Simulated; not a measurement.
Reaction (formal exchange of groups at a C–B bond): `C=CBB(C)F` + `[CH3][SnH3]` → `C=C[CH2][SnH3]` + `BB(C)F`

Calculated with an electronic-structure code (gas phase, PBE0-D4/def2-TZVP geometries, no zero-point term in ΔE). CCSD(T)/CBS adds triple-zeta CCSD(T) − MP2 to the extrapolated MP2 energy (def2 sets, frozen cores). def2 core potentials past Kr. For Sn outer-core shells are correlated without core-valence functions, which leaves a few kJ/mol of doubt a bond. One conformer a species, not always the lowest.

`C=CBB(C)F`:

Cartesian coordinates in Å:
```
C 0.991 2.319 -1.122
C 0.611 1.037 -1.043
B 0.535 0.318 0.319
B 0.063 -1.288 0.552
C -1.403 -1.749 0.855
F 0.996 -2.253 0.526
H 1.073 2.852 -2.067
H 1.240 2.879 -0.225
H 0.375 0.528 -1.976
H 0.802 0.996 1.279
H -1.629 -2.711 0.383
H -1.484 -1.906 1.939
H -2.170 -1.022 0.580
```

`[CH3][SnH3]`:

Z-matrix (Å, degrees):
```
C
Sn 1 2.140
H 1 1.090 2 110.0
H 1 1.090 2 110.0 3 -120.0
H 1 1.090 2 110.0 3 120.0
H 2 1.709 1 110.1 3 -59.7
H 2 1.709 1 110.1 3 -179.7
H 2 1.709 1 110.1 3 60.3
```

`C=C[CH2][SnH3]`:

Z-matrix (Å, degrees):
```
C
C 1 1.481
Sn 1 2.165 2 110.4
H 1 1.092 2 111.9 3 -118.6
H 1 1.092 2 111.9 3 119.4
C 2 1.329 1 125.6 3 -103.4
H 2 1.089 1 115.9 3 74.8
H 3 1.707 1 108.6 2 66.0
H 3 1.711 1 110.4 2 -173.6
H 3 1.709 1 109.2 2 -53.4
H 6 1.086 2 121.5 1 -1.6
H 6 1.083 2 121.4 1 178.4
```

`BB(C)F`:

Cartesian coordinates in Å:
```
B -1.130 1.141 -0.226
B 0.334 0.433 0.197
C 0.641 -1.094 0.036
F 1.312 1.190 0.715
H -1.331 1.568 -1.328
H -2.055 1.192 0.535
H -0.122 -1.662 -0.498
H 0.748 -1.533 1.036
H 1.603 -1.235 -0.467
```

| level | ΔE (kJ/mol) |
| --- | --- |
| HF/def2-TZVPP | 58.4 |
| CCSD(T)/def2-TZVPP | 57.6 |

(1) What does CCSD(T)/CBS give? (An estimate is asked.)

Largest T1 diagnostic among the species: 0.012.

Answers

(1) The calculation gave: +56.7 kJ/mol. The listed levels differ from it by 1.7, 0.9 kJ/mol.

The D4 term adds −3.9 kJ/mol with B3LYP and −2.0 kJ/mol with PBE0; it sums over pairs of atoms, weighted by their polarisabilities, and B3LYP, whose exchange is more repulsive, gets the larger term.

B3LYP here is the variant with VWN-RPA as its local correlation; programs differ in this.

CCSD(T)/CBS has its own doubt, a few kJ/mol and more with outer-core shells, so smaller differences from it don't rank the levels.

Wall times of runs on species here (8 to 13 atoms): PBE0-D4/def2-TZVPP single point (4 runs), 0.95 to 3.2 s each; PBE0-D4/def2-TZVP relaxation (4 runs), 4.8 to 29 s each; CCSD(T)/def2-TZVPP single point (4 runs), 12 s to 5 min each; PBE0-D4/def2-TZVP vibrational analysis (3 runs), 30 s to 13 min each. They ran on 2 to 4 threads of AMD EPYC 7B13 or Arm Neoverse V1 (where recorded). Some hosts were shared with other jobs. The program was a development build.
